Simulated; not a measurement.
Reactions of CH4F2InN, SMILES `C[NH][In]([F])[F]`.

Isolated molecules relaxed with PBE0-D4/def2-TZVP; ΔE leaves out vibrations. CCSD(T)/CBS adds triple-zeta CCSD(T) − MP2 to the extrapolated MP2 energy (def2 sets, frozen cores). This one scheme is used for every species. DFT in def2-TZVPP. Elements past krypton have def2 core potentials. For In, Sn outer-core shells are correlated without core-valence functions, which leaves a few kJ/mol of doubt a bond. One conformer a species, not always the lowest.

```json
{"reaction": "`C[NH][In]([F])[F]` + H–F → `[F][In]([F])[F]` + CH₃NH₂", "CCSD(T)/CBS(def2) (eV)": "-0.21"}
{"reaction": "`C[NH][In]([F])[F]` + H₂ → `[F][InH][F]` + CH₃NH₂", "CCSD(T)/CBS(def2) (eV)": "-0.21"}
{"reaction": "`C[NH][In]([F])[F]` + NH₃ → `[NH2][In]([F])[F]` + CH₃NH₂", "CCSD(T)/CBS(def2) (eV)": "-0.01"}
{"reaction": "`C[NH][In]([F])[F]` + `[SH][SnH3]` → `C[S][SnH3]` + `[NH2][In]([F])[F]`", "CCSD(T)/CBS(def2) (eV)": "?"}
{"reaction": "`C[NH][In]([F])[F]` + CH₃OH → `C[O][In]([F])[F]` + CH₃NH₂", "CCSD(T)/CBS(def2) (eV)": "-0.01"}
{"reaction": "`C[NH][In]([F])[F]` + `O[Si](O)(Cl)Cl` → `CO[Si](O)(Cl)Cl` + `[NH2][In]([F])[F]`", "CCSD(T)/CBS(def2) (eV)": "?"}
```

Task: Fill in the missing values. (Estimate.)

Result: The calculation gave: `C[NH][In]([F])[F]` + `[SH][SnH3]` → `C[S][SnH3]` + `[NH2][In]([F])[F]`: -0.30 eV; `C[NH][In]([F])[F]` + `O[Si](O)(Cl)Cl` → `CO[Si](O)(Cl)Cl` + `[NH2][In]([F])[F]`: +0.07 eV.

Largest T1 diagnostic: 0.018, for `[F][In]([F])[F]`.

Wall-clock times of runs on species here (2 to 10 atoms): PBE0-D4/def2-TZVPP single point (14 runs), 0.05 to 4.6 s each on 2 to 4 threads, plus one NVIDIA H100 GPU for one of the runs; PBE0-D4/def2-TZVP vibrational analysis (13 runs), 0.15 s to 2.9 min each on 2 to 4 threads. They ran on AMD EPYC 7R13 or Arm Neoverse V2 (where recorded). Some hosts and some GPUs were shared, and the program was a development build.
